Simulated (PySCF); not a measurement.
Al2Br2F4, triplet, at a GFN2-xTB geometry of the parent state (such geometries of metal compounds can be far from the true shape) (a higher spin typed on purpose: for a closed-shell molecule this is an excited state); PySCF with DF-HF/cc-pVDZ.

Input for PySCF:
```python
from pyscf import gto, scf

mol = gto.M(
    atom='''
Al    1.55810956   -0.00134451    0.00036310
Al   -1.55809240    0.00136709    0.00731589
Br    0.00155530    1.81553385   -0.01098241
F     2.26190107    0.00238496    1.47426211
F     2.27338087   -0.00628316   -1.46799452
Br   -0.00158050   -1.81556702   -0.00029714
F    -2.25529235    0.00631564    1.48434075
F    -2.27991639   -0.00232106   -1.45783533
''',
    basis='cc-pvdz',
    spin=2,
    verbose=4,
)

mf = scf.UHF(mol)
mf = mf.density_fit(auxbasis='def2-universal-jkfit')
mf.kernel()
```

Question: Write the output that PySCF gives for this input, abridged.

Answer: 
```
PySCF version 2.14.0

[INPUT] verbose = 4
[INPUT] num. atoms = 8
[INPUT] num. electrons = 132
[INPUT] charge = 0
[INPUT] spin (= nelec alpha-beta = 2S) = 2
[INPUT] symmetry False subgroup None
[INPUT] Mole.unit = angstrom
[INPUT] Symbol           X                Y                Z      unit          X                Y                Z       unit  Magmom
[...]
nuclear repulsion = 1295.25270999857
number of shells = 42
number of NR pGTOs = 340
number of NR cGTOs = 146
basis = cc-pvdz
ecp = {}

******** <class 'pyscf.df.df_jk.DFUHF'> ********
method = DFUHF
initial guess = minao
damping factor = 0
level_shift factor = 0
DIIS = <class 'pyscf.scf.diis.CDIIS'>
diis_start_cycle = 1
diis_space = 8
diis_damp = 0
SCF conv_tol = 1e-09
SCF conv_tol_grad = None
SCF max_cycles = 50
direct_scf = False
number electrons alpha = 67  beta = 65
Set gradient conv threshold to 3.16228e-05
******** <class 'pyscf.df.df.DF'> ********
auxbasis = def2-universal-jkfit
init E= -6025.19106097337

cycle= 1 E= -6026.22473320541  delta_E= -1.03  |g|= 0.754  |ddm|= 2.49

cycle= 2 E= -6026.37975730763  delta_E= -0.155  |g|= 0.538  |ddm|= 1.19

cycle= 3 E= -6026.47668992168  delta_E= -0.0969  |g|= 0.0415  |ddm|= 0.352

cycle= 4 E= -6026.48084110357  delta_E= -0.00415  |g|= 0.0205  |ddm|= 0.269

cycle= 5 E= -6026.48328845086  delta_E= -0.00245  |g|= 0.018  |ddm|= 0.192

cycle= 6 E= -6026.48574772352  delta_E= -0.00246  |g|= 0.0156  |ddm|= 0.208

cycle= 7 E= -6026.4897893203  delta_E= -0.00404  |g|= 0.0101  |ddm|= 0.438

cycle= 8 E= -6026.49136126466  delta_E= -0.00157  |g|= 0.00537  |ddm|= 0.295

cycle= 9 E= -6026.49170617446  delta_E= -0.000345  |g|= 0.00231  |ddm|= 0.136

cycle= 10 E= -6026.49175597656  delta_E= -4.98e-05  |g|= 0.00246  |ddm|= 0.104

cycle= 11 E= -6026.49176354454  delta_E= -7.57e-06  |g|= 0.000375  |ddm|= 0.0326

cycle= 12 E= -6026.49176447639  delta_E= -9.32e-07  |g|= 0.000267  |ddm|= 0.00985

cycle= 13 E= -6026.49176468423  delta_E= -2.08e-07  |g|= 0.000184  |ddm|= 0.00151

cycle= 14 E= -6026.49176488596  delta_E= -2.02e-07  |g|= 0.000167  |ddm|= 0.00113

cycle= 15 E= -6026.49176510712  delta_E= -2.21e-07  |g|= 0.000164  |ddm|= 0.000692

cycle= 16 E= -6026.49176529619  delta_E= -1.89e-07  |g|= 0.000164  |ddm|= 0.000573

cycle= 17 E= -6026.4917654707  delta_E= -1.75e-07  |g|= 0.000164  |ddm|= 0.000532

cycle= 18 E= -6026.4917654309  delta_E= 3.98e-08  |g|= 0.000164  |ddm|= 0.000122

cycle= 19 E= -6026.49176505164  delta_E= 3.79e-07  |g|= 0.000164  |ddm|= 0.00118

[...]

cycle= 22 E= -6026.49176469387  delta_E= -5.6e-08  |g|= 0.000164  |ddm|= 0.000179

cycle= 23 E= -6026.491763104  delta_E= 1.59e-06  |g|= 0.000163  |ddm|= 0.00501

cycle= 24 E= -6026.49176020195  delta_E= 2.9e-06  |g|= 0.000162  |ddm|= 0.00929

cycle= 25 E= -6026.49176043335  delta_E= -2.31e-07  |g|= 0.000161  |ddm|= 0.000729

cycle= 26 E= -6026.49174069434  delta_E= 1.97e-05  |g|= 0.000704  |ddm|= 0.066

cycle= 27 E= -6026.49173746  delta_E= 3.23e-06  |g|= 0.000997  |ddm|= 0.00896

cycle= 28 E= -6026.49172346143  delta_E= 1.4e-05  |g|= 0.00186  |ddm|= 0.0406

cycle= 29 E= -6026.49173099771  delta_E= -7.54e-06  |g|= 0.00133  |ddm|= 0.0197

cycle= 30 E= -6026.49173280675  delta_E= -1.81e-06  |g|= 0.00122  |ddm|= 0.00537

cycle= 31 E= -6026.49173434801  delta_E= -1.54e-06  |g|= 0.00108  |ddm|= 0.00418

cycle= 32 E= -6026.49174400676  delta_E= -9.66e-06  |g|= 0.000393  |ddm|= 0.0304

cycle= 33 E= -6026.49173344296  delta_E= 1.06e-05  |g|= 0.00102  |ddm|= 0.0349

cycle= 34 E= -6026.49174863148  delta_E= -1.52e-05  |g|= 0.000218  |ddm|= 0.0509

cycle= 35 E= -6026.49174922591  delta_E= -5.94e-07  |g|= 0.000235  |ddm|= 0.00234

cycle= 36 E= -6026.49174914709  delta_E= 7.88e-08  |g|= 0.000209  |ddm|= 0.000603

cycle= 37 E= -6026.49174827862  delta_E= 8.68e-07  |g|= 0.000212  |ddm|= 0.00315

cycle= 38 E= -6026.49174781613  delta_E= 4.62e-07  |g|= 0.000213  |ddm|= 0.00166

cycle= 39 E= -6026.49174779773  delta_E= 1.84e-08  |g|= 0.000214  |ddm|= 0.000313

cycle= 40 E= -6026.49174810675  delta_E= -3.09e-07  |g|= 0.000218  |ddm|= 0.00111

cycle= 41 E= -6026.4917489112  delta_E= -8.04e-07  |g|= 0.000175  |ddm|= 0.00281

cycle= 42 E= -6026.49174908415  delta_E= -1.73e-07  |g|= 0.000145  |ddm|= 0.000901

cycle= 43 E= -6026.49174834526  delta_E= 7.39e-07  |g|= 0.000144  |ddm|= 0.00258

cycle= 44 E= -6026.49174728219  delta_E= 1.06e-06  |g|= 0.000143  |ddm|= 0.00375

cycle= 45 E= -6026.49174591732  delta_E= 1.36e-06  |g|= 0.000143  |ddm|= 0.00491

cycle= 46 E= -6026.49174262985  delta_E= 3.29e-06  |g|= 0.000143  |ddm|= 0.012

cycle= 47 E= -6026.49173563446  delta_E= 7e-06  |g|= 0.00018  |ddm|= 0.0266

cycle= 48 E= -6026.49173958445  delta_E= -3.95e-06  |g|= 0.00044  |ddm|= 0.0162

cycle= 49 E= -6026.49171771335  delta_E= 2.19e-05  |g|= 0.0012  |ddm|= 0.0799

cycle= 50 E= -6026.49171484785  delta_E= 2.87e-06  |g|= 0.00146  |ddm|= 0.00732
SCF not converged.
SCF energy = -6026.49171484785 after 50 cycles  <S^2> = 2.0240777  2S+1 = 3.0160091
```

The run did not converge; its last values are not results.
